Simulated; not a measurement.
C5H2O5PW, that is [W(PH2)(CO)5]- with one electron fewer. Total charge 0; doublet. Geometry PBE-D4/def2-SVP; atoms count from 1.

Cartesian coordinates in Å:
```
W 0.0545 -0.2414 0.1712
P 0.7465 1.6565 -1.2896
H 0.2932 1.7355 -2.6467
H 0.4720 3.0098 -0.9065
C -0.7756 -1.7011 1.3256
O -1.2804 -2.5204 1.9776
C -0.0727 -1.4111 -1.5262
O -0.1367 -2.0495 -2.4927
C 0.2530 1.0252 1.7905
O 0.3719 1.7540 2.6851
C -1.8815 0.4445 -0.1434
O -2.9671 0.8119 -0.3074
C 1.9455 -1.0236 0.5605
O 2.9775 -1.4902 0.8021
```

In the def2 sets W takes a core potential; there is no spin–orbit coupling.

Estimate the Mulliken populations from the PBE0/def2-SVP orbitals of the program.


| atom | charge (e) | spin (α − β) | d electrons |
| --- | --- | --- | --- |
| W1 | -0.54 | 0.17 | 5.59 |
| P2 | 0.09 | 0.75 | – |
| H3 | 0.05 | -0.02 | – |
| H4 | 0.05 | -0.02 | – |
| C5 | 0.05 | 0.03 | – |
| O6 | -0.09 | 0.05 | – |
| C7 | 0.18 | 0.00 | – |
| O8 | -0.09 | 0.00 | – |
| C9 | 0.18 | 0.00 | – |
| O10 | -0.09 | 0.00 | – |
| C11 | 0.20 | -0.01 | – |
| O12 | -0.08 | -0.01 | – |
| C13 | 0.17 | 0.03 | – |
| O14 | -0.07 | 0.04 | – |
Mulliken values depend strongly on the basis.

Where does the spin sit?

Summed by element: W 0.17, P 0.75, H -0.03, C 0.04, O 0.08, of 1 unpaired in all. Largest on single atoms: P2 0.75, W1 0.17, O6 0.05.

And the Mayer bond orders between heavy atoms (over 0.3)?

W1–P2 0.94 (2.49 Å); W1–C5 0.85 (2.04 Å); W1–C7 0.87 (2.07 Å); W1–C9 0.87 (2.07 Å); W1–C11 0.85 (2.08 Å); W1–C13 0.82 (2.08 Å); C5–O6 2.34 (1.16 Å); C7–O8 2.37 (1.16 Å); C9–O10 2.37 (1.16 Å); C11–O12 2.38 (1.16 Å); C13–O14 2.39 (1.16 Å).
